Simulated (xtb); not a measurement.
Here is a job for xtb.
```
$ xtb mol.xyz --gfn 2 --chrg -1 --grad --json

# file mol.xyz
21

C      2.76223431    -0.40271592     0.32765510
C      1.46936417     0.40154621    -0.00781647
N      1.33319060     1.58300216    -0.20130324
N      0.37591117    -0.68518629    -0.08243453
C     -0.99701128    -0.23794214    -0.05375165
C     -1.21478666     0.67227941    -1.26352170
C     -1.32027801     0.56273240     1.22606954
C     -1.93163521    -1.46261756    -0.13204962
H      2.73107323    -0.78207938     1.35421029
H      3.62710688     0.25313712     0.22812393
H      2.87369900    -1.24958617    -0.35207147
H      0.53728627    -1.35386587     0.66846163
H     -2.20792034     1.12153472    -1.25154604
H     -0.42921295     1.43365436    -1.18845059
H     -1.07995329     0.11102370    -2.18585276
H     -2.34325817     0.94029435     1.21570473
H     -0.62069438     1.39532471     1.26224398
H     -1.18253712    -0.05744392     2.11372637
H     -1.68886069    -2.05588190    -1.01184483
H     -2.97321868    -1.14641250    -0.19592406
H     -1.81454586    -2.09410448     0.74987178
```

### Question
What does this run give for the partial charges in atom order, total energy, HOMO-LUMO gap?

### Answer

```json
{
 "partial_charges_in_atom_order": "C1 -0.10, C2 0.14, N3 -0.65, N4 -0.35, C5 0.11, C6 -0.11, C7 -0.10, C8 -0.10, H9 -0.03, H10 -0.01, H11 -0.02, H12 0.08, H13 -0.01, H14 0.09, H15 0.01, H16 -0.01, H17 0.06, H18 -0.01, H19 0.02, H20 0.00, H21 0.00",
 "total_energy": "-25.442979 Ha",
 "HOMO-LUMO gap": "3.52 eV"
}
```
